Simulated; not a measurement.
Values are calculated unless marked as measured or tabulated.
All-electron atom: Cf in [Rn] 5f10 7s1 6f1 (not the ground configuration).

Level of theory: scalar-relativistic Kohn-Sham, PBE, spin-polarised, spherical densities, finite nucleus; open shells are filled with parallel spins first (spin-orbit coupling, left out, can overturn this in heavy ions); Fermi nuclear charge, rms radius 5.84 fm (estimated from 0.836 A^(1/3) + 0.57 fm) (a radial shooting solver on a logarithmic mesh with Libxc functionals).

Energy parts (Ry):
part                        energy
total                  -65825.6790
kinetic                 79568.1114
electron-nucleus      -168589.7866
Hartree                 24255.6956
exchange-correlation    -1059.6994

Orbitals (lengths in bohr, moments of r in powers of bohr):
| orbital | occ. | eigenvalue (Ry) | <1/r> | <r^4> | <r^2> |
|---|---|---|---|---|---|
| 1s up | 1 | -9958.383 | 138.0 | 1.389e-07 | 0.0002180 |
| 1s down | 1 | -9958.382 | 138.0 | 1.389e-07 | 0.0002180 |
| 2s up | 1 | -1908.914 | 32.58 | 0.00001841 | 0.003227 |
| 2s down | 1 | -1908.913 | 32.58 | 0.00001840 | 0.003227 |
| 2p up | 3 | -1548.792 | 26.21 | 0.00001794 | 0.002991 |
| 2p down | 3 | -1548.791 | 26.21 | 0.00001794 | 0.002991 |
| 3s up | 1 | -491.8400 | 11.93 | 0.0006471 | 0.02069 |
| 3s down | 1 | -491.8027 | 11.94 | 0.0006470 | 0.02069 |
| 3p up | 3 | -393.3064 | 10.16 | 0.0008122 | 0.02278 |
| 3p down | 3 | -393.2668 | 10.17 | 0.0008121 | 0.02278 |
| 3d up | 5 | -315.8373 | 9.355 | 0.0006331 | 0.01909 |
| 3d down | 5 | -315.8062 | 9.355 | 0.0006330 | 0.01908 |
| 4s up | 1 | -130.0277 | 5.229 | 0.01265 | 0.09418 |
| 4s down | 1 | -130.0038 | 5.228 | 0.01265 | 0.09419 |
| 4p up | 3 | -97.91339 | 4.521 | 0.01816 | 0.1119 |
| 4p down | 3 | -97.89364 | 4.520 | 0.01816 | 0.1119 |
| 4d up | 5 | -68.41937 | 4.080 | 0.02241 | 0.1211 |
| 4d down | 5 | -68.39723 | 4.080 | 0.02239 | 0.1211 |
| 4f up | 7 | -38.21848 | 3.742 | 0.02337 | 0.1159 |
| 4f down | 7 | -38.18290 | 3.742 | 0.02333 | 0.1158 |
| 5s up | 1 | -29.88783 | 2.405 | 0.2111 | 0.3888 |
| 5s down | 1 | -29.77445 | 2.410 | 0.2099 | 0.3878 |
| 5p up | 3 | -19.68101 | 2.052 | 0.3556 | 0.5001 |
| 5p down | 3 | -19.53498 | 2.056 | 0.3535 | 0.4985 |
| 5d up | 5 | -9.71547 | 1.719 | 0.6955 | 0.6798 |
| 5d down | 5 | -9.54301 | 1.723 | 0.6932 | 0.6781 |
| 6s up | 1 | -4.54216 | 1.019 | 5.174 | 1.891 |
| 6s down | 1 | -4.38343 | 1.013 | 5.296 | 1.912 |
| 6p up | 3 | -2.17904 | 0.7836 | 14.43 | 3.072 |
| 6p down | 3 | -2.05807 | 0.7756 | 14.95 | 3.123 |
| 5f up | 7 | -0.72158 | 1.141 | 7.310 | 1.746 |
| 7s up | 1 | -0.58159 | 0.3503 | 305.1 | 14.21 |
| 5f down | 3 | -0.55255 | 1.128 | 8.573 | 1.842 |
| 7s down | 0 | -0.50281 | 0.3490 | 311.7 | 14.32 |
| 6f up | 1 | -0.03468 | 0.06790 | 114300 | 289.1 |

The highest occupied level is 6f up at -0.472 eV. The configuration is held as typed, so some empty levels lie below it. The spin density at the nucleus is 266.4 e/bohr^3 (1s 0.9, 2s -2.0, 3s -16.4, 4s 15.6, 5s -57.0, 6s 44.5, 7s 280.7). Summed over all electrons, <r^2> = 358.1 bohr^2, which gives a Langevin (diamagnetic) susceptibility term of -284 x 10^-6 cm^3/mol. The electron density at the nucleus is 1.149e+07 e/bohr^3 (large components only). The density falls to 0.001 e/bohr^3 at r = 4.40 bohr. Spin moment in Bohr magnetons: 6.

Timing: the calculation behind this took 0.62 s of wall time on one thread (processor not recorded).
